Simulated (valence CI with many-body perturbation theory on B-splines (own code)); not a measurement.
Results of a calculation; reference values are marked as such.
# Bh CII: what the settings do

Level of theory: valence CI with perturbative core correlation (CI+MBPT): four valence electrons over a frozen Dirac-Fock core [He], a basis of 6 s, 6 p, 5 d, 3 f, 1 g functions for each j, with the one-electron correlation potential Σ1 (screened to all orders), the two-electron term Σ2, the three-electron term Σ3, Breit, model QED; selected single and double excitations, second order for the rest, scaled by the run's own slope (own B-spline code, finite nucleus).

No measured spectrum was set against this ion. As an estimate, large intervals hold to a few tenths of a per cent, small ones and those within an open d or f shell to about a per cent.

The reference run has the lowest level (2s^2 2p1/2^2) J=0 and an ionisation energy of 46103.3 eV. Its largest variational space holds 7308 state functions.

Levels are named by their leading jj configuration (3d3/2^4 stands for four electrons in 3d with j = 3/2), which in mixed levels can hold well under half, so a name can repeat and another be missing. Letters in brackets count levels of one name in rising energy.

Reference levels: (2s^2 2p1/2 2p3/2) J=1 8703, (2s^2 2p1/2 2p3/2) J=2 8714, (2s 2p1/2^2 2p3/2) J=2 9253, (2s 2p1/2^2 2p3/2) J=1 9406, (2s^2 2p3/2^2) J=2 17519, (2s^2 2p3/2^2) J=0 17630, (2s 2p1/2 2p3/2^2) J=2 [a] 17931, (2s 2p1/2 2p3/2^2) J=3 17971, (2s 2p1/2 2p3/2^2) J=0 18113, (2s 2p1/2 2p3/2^2) J=2 [b] 18147, (2s 2p1/2 2p3/2^2) J=1 [a] 18149, (2s 2p1/2 2p3/2^2) J=1 [b] 18155 eV.

Question: Rank these changes by the mean size of the shift of these levels, smallest first.
A. Breit term on → off; QED terms on → off; three-electron term on → off
B. correlating orbitals by l 3 3 3 2 1 → 4 4 3 0 0
C. box radius (bohr) 0.57224 → 0.37
D. highest l in the core sums 6 → 5

Answer: D (1.6 cm⁻¹), C (74 cm⁻¹), B (510 cm⁻¹), A (1.6e+06 cm⁻¹).

Cost: 5 timed runs behind this took 3.5 to 4.3 s of wall time each (median 3.8 s), on one thread of Intel Xeon 6975P-C (Granite Rapids). The hosts were shared with other jobs, which can slow a run.
